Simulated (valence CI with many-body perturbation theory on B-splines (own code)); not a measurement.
Values are calculated unless marked as measured or tabulated.
# At XLVII: what the settings do

Method: valence CI with perturbative core correlation (CI+MBPT): three valence electrons over a frozen Dirac-Fock core [Kr], a basis of 6 s, 6 p, 5 d, 5 f, 1 g functions for each j, with the one-electron correlation potential Σ1, the two-electron term Σ2, the three-electron term Σ3, Breit, model QED; selected CI, second order for the rest, scaled by the run's own slope (own B-spline code, finite nucleus).

The last digits are not significant, and no measured levels were compared; by estimate large intervals hold to a few tenths of a per cent, small ones and those within an open d or f shell to about a per cent. Only levels of the ground parity were solved; by the run's estimate the other parity begins above the list, which can be wrong where configurations are misplaced.

The reference run has the lowest level (4d3/2^3) J=3/2 and an ionisation energy of 2440.41 eV. Its largest variational space holds 2415 state functions.

Levels are named by their leading jj configuration (3d3/2^4 stands for four electrons in 3d with j = 3/2), which in mixed levels can hold well under half, so a name can repeat and another be missing. Letters in brackets count levels of one name in rising energy.

Changed runs:
A. scale of Σ1 1 → 0
B. factor on the speed of light 1 → 10; QED terms on → off
C. scale of Σ1 1 → 0; scale of Σ2 1 → 0; three-electron term on → off
D. start configuration 4d3 → 4d4 (bad on purpose)

Excitation energies of the reference run in cm⁻¹, and shifts in cm⁻¹:

```csv
Level,Reference,A,B,C
(4d3/2^2 4d5/2) J=5/2 [a],279950,-1063,-278891,-1790
(4d3/2^2 4d5/2) J=3/2,301759,-1054,-251562,-1260
(4d3/2^2 4d5/2) J=7/2,320725,-1082,,+721
(4d3/2^2 4d5/2) J=9/2,321180,-1074,,+1462
(4d3/2^2 4d5/2) J=1/2,322850,-1060,-273125,-725
(4d3/2^2 4d5/2) J=5/2 [b],410640,-1095,,+1563
(4d3/2 4d5/2^2) J=7/2 [a],594432,-2114,,-2988
(4d3/2 4d5/2^2) J=9/2,614158,-2133,,-1771
(4d3/2 4d5/2^2) J=3/2 [a],630076,-2120,,-3122
(4d3/2 4d5/2^2) J=1/2,641773,-2122,-566446,-3026
(4d3/2 4d5/2^2) J=5/2 [a],644794,-2105,-561871,-408
(4d3/2 4d5/2^2) J=11/2,651091,-2139,-573615,+931
Ionisation energy (eV),2440.41,-3.00,-24.21,-4.78
```

A blank means that the level has no clear partner in that run.

Run D: It gave no result: the electrons of core and valence do not add up to the charge. The program said: "core and valence hold 40 electrons, the ion has 39".

Timing: 4 of the runs behind this needed 30 to 31 s of wall time each, on one thread of Arm Neoverse V2. The hosts were shared with other jobs, which can slow a run.
